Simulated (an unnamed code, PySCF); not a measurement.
AgF, triplet, at a GFN2-xTB geometry (such geometries of metal compounds can be far from the true shape) (the multiplicity is a formal guess) (core potentials on Ag), with bond 2-1 at 1.8 times its length. Base run: CASSCF(4,4)/def2-SVP in PySCF.

PySCF was given this input:
```python
from pyscf import gto, scf, mcscf
import numpy

mol = gto.M(
    atom='''
Ag   -0.000000   -0.000000   -0.331953
F     0.000000    0.000000    3.385922
''',
    basis='def2-svp',
    ecp={'Ag': 'def2-svp'},
    charge=0,
    spin=2,
    verbose=3,
)

mf = scf.ROHF(mol)
mf.kernel()
mc = mcscf.CASSCF(mf, 4, 4)
mc.fix_spin_(ss=2.0)
mc.kernel()
occ = numpy.linalg.eigvalsh(mc.fcisolver.make_rdm1(mc.ci, mc.ncas, mc.nelecas))[::-1]
ss = mc.fcisolver.spin_square(mc.ci, mc.ncas, mc.nelecas)[0]
print('natural occupations', occ.round(4), ' <S^2>', round(ss, 4))
```

Programs used: unnamed code, PySCF; a row that names a program was run with it.

The base run was repeated with changes; each row names its change, and settings that it needs were set with it.

| change | ΔE vs base (kcal/mol) | natural occupations | <S^2> of the state |
|---|---|---|---|
| base | 0.000 | 2.00 1.00 1.00 0.00 | 2.00 |
| active space = 4 electrons, 5 orbitals | (withheld) | (withheld) | 2.00 |
| code = unnamed; correction = SC-NEVPT2, all electrons | -289.4 | - | - |
| code = unnamed | (withheld) | - | - |
| conv_tol = 1e-5 | 2.50 | 2.00 1.00 1.00 0.00 | 2.00 |
| state_average = 2 states | 2.61 | - | - |
| fix_spin_ = off | 0.000 | 2.00 1.00 1.00 0.00 | 2.00 |
| active space = 8 electrons, 8 orbitals | (withheld) | (withheld) | 2.00 |
| correction = SC-NEVPT2 | -288.4 | 2.00 1.00 1.00 0.00 | 2.00 |
| active space = 8 electrons, 9 orbitals | -28.86 | 2.00 2.00 1.99 1.00 1.00 0.00 0.00 0.00 0.00 | 2.00 |
| orbitals = fixed (CASCI) | 2.50 | 2.00 1.00 1.00 0.00 | 2.00 |

Problem. What belongs in the gaps?

Solution. 
- active space = 4 electrons, 5 orbitals, ΔE vs base (kcal/mol): -1.21
- active space = 4 electrons, 5 orbitals, natural occupations: 2.00 1.00 1.00 0.00 0.00
- code = unnamed, ΔE vs base (kcal/mol): -4.79
- active space = 8 electrons, 8 orbitals, ΔE vs base (kcal/mol): -22.09
- active space = 8 electrons, 8 orbitals, natural occupations: 2.00 2.00 1.99 1.00 1.00 0.00 0.00 0.00

Active orbitals are taken around the Fermi level unless the row says otherwise; CASSCF can end in different local minima, and two programs can end on different orbitals. State-averaged rows give the lowest state.

Open shells are given as the SCF converged; they aren't shown to be the lowest states, and a large step between rows can be another state.

The unnamed code warned in this series: other orbitals give a lower active-space energy.
